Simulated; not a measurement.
## Cu⁺ ··· CH3NO

The pair of Cu⁺ (SMILES [Cu+], atom 1) and CH3NO (SMILES NC=O, atoms 2–7), both closed shells, in one local arrangement (a lower one may exist), relaxed at PBE0-D4/def2-TZVP:

```
7
angstrom
Cu 0.1435 0.0748 -2.9675
N 0.2230 -0.0900 1.1161
C -0.2793 0.0656 -0.0843
O 0.4126 -0.0532 -1.1120
H 1.2011 -0.3142 1.2359
H -0.3546 0.0106 1.9355
H -1.3463 0.3066 -0.1236
```

Computed with an electronic-structure code (basis: def2-TZVPPD, with def2-QZVPPD for the basis limit); correlated methods freeze the cores. The 3s and 3p shells of Cu and Zn are frozen; filled d shells are correlated. B3LYP uses VWN-RPA correlation. Extrapolation: Hartree–Fock as exp(−7.88 √X), correlation as X^−2.97. Interaction energies count from these two fragments, frozen as in the pair, with the counterpoise correction; negative means bound.

**Question.** What is the interaction energy by CCSD(T) at an estimated basis limit (MP2 extrapolated from triple and quadruple zeta, plus CCSD(T) − MP2 in triple zeta)? (To be estimated.)

**Answer.** The calculation gives: -57.33 kcal/mol. Hartree–Fock alone gives -46.82 kcal/mol at the basis limit. It counts from the two fragments frozen as in the pair.

The same quantity by other methods in triple zeta, and each one's difference from that estimate:
| method | E_int (kcal/mol) | difference |
| --- | --- | --- |
| PBE-D4 | -65.01 | -7.68 |
| revPBE-D4 | -61.06 | -3.72 |
| BLYP-D4 | -64.97 | -7.63 |
| r2SCAN-D4 | -66.03 | -8.70 |
| B97M-V | -64.78 | -7.45 |
| PBE0-D4 | -60.30 | -2.97 |
| B3LYP-D4 | -61.71 | -4.38 |
| HSE06-D4 | -60.15 | -2.82 |
| wB97X-V | -59.27 | -1.94 |
| wB97M-V | -58.77 | -1.43 |
| B2PLYP | -58.54 | -1.21 |
| HF | -46.49 | 10.84 |
| MP2 | -54.94 | 2.39 |
| CCSD | -52.82 | 4.52 |
| CCSD(T) | -53.79 | 3.54 |
Differences are method less estimate.

**Question.** Which atoms make the shortest contact between the fragments?

**Answer.** Cu1 and O4, 1.88 Å apart.

Energy to bend the free fragments (PBE0-D4 minima) into their shapes in the pair, CCSD(T)/def2-TZVPPD: CH3NO 1.97 kcal/mol. This must be added to the interaction energy to get the binding energy from relaxed fragments.

Basis-set superposition shift (counterpoise-corrected less uncorrected): CCSD(T) 1.72; MP2 1.56; HF 0.40; PBE0-D4 0.45; wB97M-V 0.40 kcal/mol.

No T1 diagnostic of these runs exceeds 0.023.

For scale, one of the runs: CCSD(T)/def2-TZVPPD, 232 basis functions, launched by `dft run in.yaml --threads 4 --pin off --events-out ev --progress --plain --max-ram 9574MiB`. Hardware: 4 CPU threads of an Arm Neoverse V1, shared host. Wall time 100 s; peak host memory 4.1 GiB.
